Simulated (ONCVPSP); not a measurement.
## Zr (Z = 40): ONCV pseudisation with PBEsol, scalar-relativistic reference atom.

```
Element                 : Zr
Generator               : ONCVPSP 4.0.1
Type                    : optimised norm-conserving Vanderbilt (ONCV)
Functional              : PBEsol
Relativity              : scalar-relativistic
Frozen core             : [Ar] 3d10
Valence charge          : 12
Reference configuration : 4s2 4p6 4d2 5s2
Partial waves           : 4s+5s: rc 1.95 bohr, ncon 4, nbas 7, qcut 8 1/bohr, 2 projectors; 4p: rc 1.30 bohr, ncon 3, nbas 8, qcut 6.5 1/bohr, 2 projectors, debl 1.8 Ha; 4d: rc 2.15 bohr, ncon 4, nbas 9, qcut 7.8 1/bohr, 1 projector; f scattering state at 0.04 Ha: rc 1.70 bohr, ncon 4, nbas 8, qcut 6.6 1/bohr, 2 projectors, debl 3.8 Ha
Local potential         : polynomial inside 0.85 bohr (lpopt 5, dvloc0 0 Ha)
Core correction         : none
```

All-electron outer shells of the reference configuration (PBEsol, scalar-relativistic, ld1.x):

| shell | level (eV) | outermost node (bohr) | outermost maximum (bohr) |
| --- | --- | --- | --- |
| 3d | -174.70 | – | 0.35 |
| 4s | -54.46 | 0.55 | 1.08 |
| 4p | -32.43 | 0.56 | 1.17 |
| 5s | -4.46 | 1.47 | 3.15 |
| 4d | -3.61 | 0.58 | 1.61 |

(1) Estimate the cutoffs (Ha) at which the residual kinetic energy of the hardest occupied pseudo-wave falls to 1 and 0.1 mHa per electron.

(2) Does the potential have ghost states?

(3) Tests: 4s2 4p6 4d2 5s1; 4s2 4p6 4d2 5s0; 4s2 4p6 4d1 5s0; 4s2 4p6 4d1 5s2. Which has the largest error in its energy relative to the reference configuration, and how large is it?

Results:

(1) 21 Ha and 116 Ha. The cutoffs count occupied waves only; projector 2 of the f channel, the hardest unoccupied one, needs 95 Ha at the loose tolerance.

(2) Ghosts flagged at negative energy: s at -77.0 eV; GHOST(+) flagged for p at 212.2 eV. A true bound ghost makes a file unfit for plane-wave use.

(3) 4s2 4p6 4d2 5s0, with -4.0 meV (all-electron minus pseudo) on +20.08 eV.

The ONCVPSP run behind this took 6.9 s (wall time) on one thread (processor not recorded).
